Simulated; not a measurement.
The numbers below are computed, except where a source is named.
Species: neutral germanium. Configuration: [Ar] 3d8 4s2 4p2 4d2 (not the ground configuration). Code: a radial shooting solver on a logarithmic mesh with Libxc functionals. Model: scalar-relativistic Kohn-Sham, LDA (Slater exchange, Perdew-Wang correlation), spin-polarised, spherical densities, point nucleus; open shells are filled with parallel spins first.

Local quantities along the radius. ELF = 1/(1 + alpha^2) is the electron localisation function; alpha = (tau - tau_W)/tau_unif compares the Pauli kinetic energy density with that of the uniform gas (summed over spins); 4 pi r^2 rho is in e/bohr; -r V(r) is the screened charge that the Kohn-Sham potential of spin up presents (atomic units). tau is taken from the large components.

r (bohr)    ELF    alpha  4 pi r^2 rho  -r V(r)
0.003265  1.000  0.01964         2.803    31.58
0.00439   1.000  0.02126         4.639    31.43
0.005902  0.999  0.02399         7.488    31.23
0.007936  0.999  0.02851         11.69    30.97
0.01067   0.999  0.03622         17.47    30.62
0.01434   0.997  0.05018         24.60    30.15
0.01929   0.994  0.07784         32.03    29.55
0.02593   0.981   0.1392         37.70    28.78
0.03486   0.921   0.2926         39.25    27.81
0.04687   0.678   0.6888         36.19    26.61
0.06301   0.343    1.384         32.24    25.15
0.08472   0.333    1.415         33.71    23.43
0.1139    0.620   0.7822         41.52    21.43
0.1531    0.797   0.5053         45.78    19.18
0.2059    0.692   0.6671         37.19    16.74
0.2768    0.273    1.631         24.59    14.17
0.3722    0.349    1.365         23.56    11.55
0.5004    0.725   0.6156         27.87    8.970
0.6727    0.757   0.5665         22.22    6.695
0.8973    0.487    1.026         11.20    4.981
1.206     0.192    2.054         4.840    3.685
1.622     0.462    1.078         3.243    2.768
2.181     0.654   0.7271         2.211    2.061
2.932     0.346    1.375         1.108    1.502
3.942     0.144    2.438        0.5294    1.105
5.3       0.111    2.831        0.2932   0.8557
7.125     0.071    3.620        0.1389   0.6689
9.579     0.022    6.605       0.04131   0.4840
12.88     0.003    19.04      0.006271   0.2953
17.32     0.000    96.82     0.0004068   0.1392

On this mesh the ELF has minima near r = 0.073, 0.32, 1.2 bohr, which separate the shells, and maxima near 0.15 (0.80), 0.58 (0.78), 2.2 (0.65).

Cost: the calculation behind this took 0.29 s of wall time on one thread (processor not recorded).
